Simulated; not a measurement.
The numbers below are computed, except where a source is named.
Valence configurations of At. Level of theory: scalar-relativistic Kohn-Sham, LDA (Slater exchange, Perdew-Wang correlation), spin-polarised, spherical densities, point nucleus; open shells are filled with parallel spins first (spin-orbit coupling, left out, can overturn this in heavy ions) (a radial shooting solver on a logarithmic mesh with Libxc functionals). Energies are relative to [Hg] 6p5; eigenvalues in eV for spin up.

[Hg] 6p5: E (eV) 0.000; moment (Bohr magnetons) 1; e(4f) -194.84; e(5d) -39.784; e(6p) -7.068; e(6s) -19.867
[Xe] 4f14 5d10 6s1.5 6p5.5: E (eV) 6.443; moment (Bohr magnetons) 1; e(4f) -195.72; e(5d) -40.610; e(6p) -7.378; e(6s) -20.404
[Xe] 4f14 5d9.5 6s2 6p5.5: E (eV) 16.923; moment (Bohr magnetons) 1; e(4f) -198.17; e(5d) -42.264; e(6p) -7.474; e(6s) -20.788
[Xe] 4f14 5d9 6s2 6p6: E (eV) 34.640; moment (Bohr magnetons) 1; e(4f) -201.50; e(5d) -44.733; e(6p) -7.872; e(6s) -21.690
[Xe] 4f13 5d10 6s2 6p6: E (eV) 197.95; moment (Bohr magnetons) 1; e(4f) -217.08; e(5d) -46.517; e(6p) -7.879; e(6s) -21.812

NIST lists [Hg] 6p5 as the ground configuration; this level of theory agrees among the configurations tried. The energies are those of spherical high-spin densities, not of single terms.

Time and hardware: 5 timed runs behind this needed 0.31 to 0.32 s of wall time each (median 0.32 s), on one thread (processor not recorded).
